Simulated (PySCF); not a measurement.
An unknown gives this computed stick spectrum. Theory: TDDFT wB97X-D/def2-SVPD, vertical, gas phase, core orbitals frozen in the response in PySCF. Geometries: GFN2-xTB, one conformer each.

| state | E (eV) | f |
| --- | --- | --- |
| S1 | 5.24 | 0.0001 |
| S2 | 5.91 | 0.0092 |
| S3 | 6.29 | 0.045 |
| S4 | 6.45 | 0.018 |
| S5 | 6.52 | 0.077 |
| S6 | 6.61 | 0.0062 |
| S7 | 6.82 | 0.039 |
| S8 | 7.12 | 0.025 |

Problem. Which structure fits?
A. `CN[Si@H]([SiH3])[SiH2][SiH3]`
B. `C=C/C(C)=N\N`
C. `C=C/C=N\N[SiH3]`
D. `[SiH3]C[SiH2]N([SiH3])[SiH3]`

Solution. A. Its S1 lies at 5.24 eV; the nearest of the others has S1 at 4.95 eV. S1 is HOMO→LUMO (88%). Löwdin shares by element: HOMO nitrogen 51%, silicon 12% or more, carbon 10%, hydrogen 8% or more (atoms not listed hold the other 20%); LUMO silicon 59% or more, hydrogen 6% or more (atoms not listed hold the other 35%). At the same level the other candidates give, for their lowest levels:
- `C=C/C=N\N[SiH3]`: 4.89 eV (f 0.586); 5.15 eV (f 0.002); 5.85 eV (f 0.004); 6.83 eV (f 0.011); 6.93 eV (f 0.000); T1 2.93 eV; HOMO -8.03, LUMO 0.57 eV
- `[SiH3]C[SiH2]N([SiH3])[SiH3]`: 6.31 eV (f 0.000); 6.87 eV (f 0.025); 7.42 eV (f 0.016); 7.56 eV (f 0.009); 7.72 eV (f 0.035); T1 6.05 eV; HOMO -9.25, LUMO 1.56 eV
- `C=C/C(C)=N\N`: 4.95 eV (f 0.387); 5.17 eV (f 0.015); 6.14 eV (f 0.021); 6.95 eV (f 0.014); 7.09 eV (f 0.188); T1 2.98 eV; HOMO -7.95, LUMO 0.75 eV

Conformer computed: `[CH3:1][NH:2][Si@H:3]([SiH3:4])[SiH2:5][SiH3:6]`: C1–N2–Si3–Si4 177°, N2–Si3–Si5–Si6 168°.
Triplets come from the Tamm–Dancoff approximation.

Cost: 4 timed runs behind this (TDDFT wB97X-D/def2-SVPD; inputs of 14 to 19 atoms) took 65 s to 2.1 min of wall time each, on one thread of Arm Neoverse N1 (where recorded). Some hosts were shared with other jobs.
